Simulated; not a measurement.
Starting geometry of a relaxation: C2H6F2Si (intended: SMILES C[SiH2]C(F)F), torsions set: C1-Si2-C3-F4 = -120 deg, H6-C1-Si2-C3 = 180 deg.

```xyz
11

C     -0.9273    -0.0437     1.2605
Si     0.6107    -0.3781     0.2561
C      0.4412     0.3985    -1.4336
F      0.5280    -0.5818    -2.4032
F     -0.7817     1.0342    -1.5292
H     -0.8222    -0.5067     2.2631
H     -1.8073    -0.4776     0.7431
H     -1.0659     1.0513     1.3712
H      0.7930    -1.8298     0.1109
H      1.7769     0.1958     0.9432
H      1.2545     1.1380    -1.5822
```
Charge 0, spin multiplicity 1.

Task: What does the optimisation end at, by PBE0/def2-TZVP, restricted as run?

Result: After 22 energy evaluations the energy has fallen by 4.95 kcal/mol and the intended bonds are there. The end point (Cs): minimum. The set torsions now read -59, 180°.

Final geometry:
Bonds (Å): C1–Si2 1.862, C1–H6 1.092, C1–H7 1.092, C1–H8 1.092, Si2–C3 1.922, Si2–H9 1.487, Si2–H10 1.487, C3–F4 1.369, C3–F5 1.369, C3–H11 1.097; angles (°): Si2–C1–H6 110.8, Si2–C1–H7 110.5, Si2–C1–H8 110.5, H6–C1–H7 108.3, H6–C1–H8 108.3, H7–C1–H8 108.3, C1–Si2–C3 109.4, C1–Si2–H9 112.4, C1–Si2–H10 112.4, C3–Si2–H9 106.7, C3–Si2–H10 106.7, H9–Si2–H10 109.0, Si2–C3–F4 110.1, Si2–C3–F5 110.1, Si2–C3–H11 115.2, F4–C3–F5 107.0, F4–C3–H11 107.1, F5–C3–H11 107.1.

Bonds are judged by distance (1.2 times the sum of covalent radii, 1.32 for bridging hydrogen, 1.5 where pieces are held stiffly; atoms across a flat four-ring of two O, N, S or halogen bridges, and doubly bridged s-block atoms, are not joined).
